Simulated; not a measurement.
Rh33+, configuration [He] 2s2 2p5 3s2 4f1 (not the ground configuration).

All-electron calculation, scalar-relativistic Kohn-Sham, RPBE, spin-polarised, spherical densities, finite nucleus; open shells are filled with parallel spins first (spin-orbit coupling, left out, can overturn this in heavy ions); Fermi nuclear charge, rms radius 4.4945 fm. Program: a radial shooting solver on a logarithmic mesh with Libxc functionals.

Energy parts (hartree):
total: -3771.35989
kinetic: 3934.88837
electron-nucleus: -8100.84115
Hartree: 469.74413
exchange-correlation: -75.15123

Orbitals (lengths in bohr, moments of r in powers of bohr; <r^-3> diverges for s and p1/2; r(max) is where P^2 peaks):
orbital  occ.  eigenvalue (hartree)  <r^-3>   r(max)
1s up       1             -923.0588       -  0.02117
1s down     1             -922.7685       -  0.02116
2s up       1             -192.4833       -   0.1181
2s down     1             -192.0115       -   0.1182
2p up       3             -181.0581    3432  0.09407
2p down     2             -180.4825    3425  0.09416
3s up       1             -76.35847       -   0.3176
3s down     1             -76.06360       -   0.3174
4f up       1             -36.14817   16.50   0.4540
4f down     0             -35.88284   16.47   0.4551

The highest occupied level is 4f up at -983.64 eV. The density falls to 0.001 e/bohr^3 at r = 1.18 bohr. The spin density at the nucleus is -15.63 e/bohr^3 (1s -29.37, 2s 18.11, 3s -4.37). Spin moment in Bohr magnetons: 2. The electron density at the nucleus is 1.253e+05 e/bohr^3 (large components only). Summed over all electrons, <r^2> = 0.6836 bohr^2, which gives a Langevin (diamagnetic) susceptibility term of -0.541 x 10^-6 cm^3/mol.

Run time: the run behind this took 0.09 s of wall time on one thread (processor not recorded).
